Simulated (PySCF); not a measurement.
F3OSi, doublet, geometry from GFN2-xTB.

Input for PySCF:
```python
from pyscf import gto, scf, cc

mol = gto.Mole()
mol.atom = '''
    O     1.63806956   -0.17665341    0.19951219
    Si    0.09099432   -0.00981305    0.01108285
    F    -0.34921159    1.48117889   -0.30939957
    F    -0.74988398   -0.42632996    1.29131116
    F    -0.49851299   -0.88255894   -1.17649576
'''
mol.basis = 'sto-3g'
mol.spin = 1
mol.verbose = 4
mol.build()

mf = scf.UHF(mol)
mf.kernel()

mycc = cc.CCSD(mf)
mycc.kernel()
et = mycc.ccsd_t()
print('E(CCSD(T)) = %.10f' % (mycc.e_tot + et))
```

Task: Estimate the SCF-reference dipole moment that CCSD(T)/STO-3G run with PySCF returns for this input.

Result: 0.65 D

Task: Predict the SCF-reference Mulliken (on the basis functions themselves) charges in atom order from CCSD(T)/STO-3G.

Result: O1 -0.34, Si2 1.38, F3 -0.35, F4 -0.35, F5 -0.34

Task: Estimate the number of basis functions that CCSD(T)/STO-3G returns for this input.

Result: 29

Task: Estimate the nuclear repulsion energy that CCSD(T)/STO-3G returns for this input.

Result: 258.1504 Eh

Task: What is the computed SCF-reference <S^2> (CCSD(T)/STO-3G)?

Result: 0.753

Task: Predict the total energy from CCSD(T)/STO-3G.

Result: -653.716152 Ha

These values belong to the state on which the SCF converged, which isn't shown to be the lowest.
